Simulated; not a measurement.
Two structures of CH₆AlClO, closed shell, reached by relaxing down either side of one saddle point (PBE0-D4/def2-TZVP). Energies are electronic, without zero-point energy. Computed with an electronic-structure code (basis: def2-TZVPP and def2-QZVPP); correlated methods freeze the cores. Extrapolation: Hartree–Fock as exp(−7.88 √X), correlation as X^−2.97. First:

```
10
angstrom
Al 0.5972 -0.2355 0.1807
O 1.7016 0.6697 -0.7275
C -0.9912 -0.9572 -0.6447
Cl 1.1197 -0.7380 2.1627
H -0.4137 1.9663 0.5966
H -0.6144 1.6509 1.2489
H 2.5340 0.9820 -0.3766
H -1.8357 -0.9591 0.0488
H -1.2706 -0.3860 -1.5332
H -0.8271 -1.9934 -0.9555
```

Second:

```json
{"atom": "Al1", "x (Å)": "-0.1689", "y (Å)": "0.1803", "z (Å)": "0.6470"}
{"atom": "O2", "x (Å)": "1.2967", "y (Å)": "1.0628", "z (Å)": "-0.4071"}
{"atom": "C3", "x (Å)": "-1.0962", "y (Å)": "-0.9939", "z (Å)": "-0.5958"}
{"atom": "Cl4", "x (Å)": "1.2547", "y (Å)": "-0.7826", "z (Å)": "1.9589"}
{"atom": "H5", "x (Å)": "1.2961", "y (Å)": "2.0200", "z (Å)": "-0.2879"}
{"atom": "H6", "x (Å)": "-0.8225", "y (Å)": "1.5041", "z (Å)": "1.2442"}
{"atom": "H7", "x (Å)": "2.1172", "y (Å)": "0.7237", "z (Å)": "-0.0191"}
{"atom": "H8", "x (Å)": "-1.8650", "y (Å)": "-1.5793", "z (Å)": "-0.0817"}
{"atom": "H9", "x (Å)": "-1.5980", "y (Å)": "-0.4297", "z (Å)": "-1.3883"}
{"atom": "H10", "x (Å)": "-0.4142", "y (Å)": "-1.7056", "z (Å)": "-1.0701"}
```

Q: Which bonds change from the first to the second?

A: CH₄AlClO ([CH3][Al]([OH])[Cl]) + H₂ → CH₄AlCl ([CH3][AlH][Cl]) + H₂O (still joined by a long Al–O bond); bonds formed: Al1–H6, O2–H5; bonds broken: H5–H6; bonds weakened to dative contacts: Al1–O2.

Q: Give the saddle point's structure and its height above each. (An estimate is asked for; the value comes from the calculation.)

A: By the calculation: 111.5 kJ/mol above the first and 74.7 kJ/mol above the second (CCSD(T) at an estimated basis limit (MP2 extrapolated from triple and quadruple zeta, plus CCSD(T) − MP2 in triple zeta)).
```
10
angstrom
Al 0.1725 -0.0181 0.4428
O 1.3591 1.0876 -0.4524
C -1.1048 -1.0182 -0.6044
Cl 1.1478 -0.8634 2.1181
H 0.5641 1.7154 0.2372
H -0.3143 1.6291 0.8460
H 2.2653 1.1535 -0.1354
H -1.9454 -1.3544 0.0087
H -1.5055 -0.4210 -1.4275
H -0.6391 -1.9108 -1.0330
```

The T1 diagnostic stays at or below 0.011.

Labels in which every atom is bracketed show which atoms are joined, not bond orders.

For scale, one of the runs: CCSD(T)/def2-TZVPP, 230 basis functions, launched by `dft run in.yaml --threads 4 --pin off --events-out ev --progress --plain --max-ram 9574MiB`. The run took 69 s on 4 CPU threads of an Arm Neoverse V1 (shared host), with 3.8 GiB of host memory at its peak.
